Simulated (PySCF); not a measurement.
Curvature of the energy in the electron number along group 16, charge +2

Calculated with PySCF 2.14, in def2-SVP, non-relativistic, def2-SVP with the def2 core potential (28 electrons), ECP, def2-SVP with the def2 core potential (60 electrons), ECP: one orbital is emptied in steps, and each cell gives the departure of E from the straight line at half an electron, in eV (from a cubic fit). The exact functional gives zero.

```
species   orbital    LDA    PBE  r2SCAN   PBE0  BHandHLYP  LC-wPBE  wB97X   UHF
    O²⁺  2p alpha  -2.64  -2.56   -2.33  -1.86      -1.17    -1.21  -1.21  0.25
    S²⁺  3p alpha  -1.49  -1.45   -1.34  -1.06      -0.68    -0.33  -0.41  0.13
   Se²⁺  4p alpha  -1.36  -1.32   -1.23  -0.96      -0.63    -0.25  -0.34  0.11
   Te²⁺  5p alpha  -1.17  -1.13   -1.05  -0.82      -0.55    -0.14  -0.24  0.09
   Po²⁺  6p alpha  -1.11  -1.08   -0.99  -0.78      -0.53    -0.11  -0.21  0.08
```

How does the mean departure depend on the functional?

LDA -1.55 eV; PBE -1.51 eV; r2SCAN -1.39 eV; PBE0 -1.10 eV; BHandHLYP -0.71 eV; LC-wPBE -0.41 eV; wB97X -0.48 eV; UHF 0.13 eV. Semilocal functionals are convex (delocalisation error), Hartree-Fock is concave or straight, and exact exchange removes curvature roughly in proportion to its share, so among the functionals the range-separated hybrids usually come closest to zero.

No spin-orbit coupling is included.

Run times: 40 timed runs behind this took 0.02 to 5.3 s of wall time each (median 0.93 s), on one thread of Arm Neoverse V1 or Arm Neoverse V2. The hosts were shared with other jobs, which can slow a run.
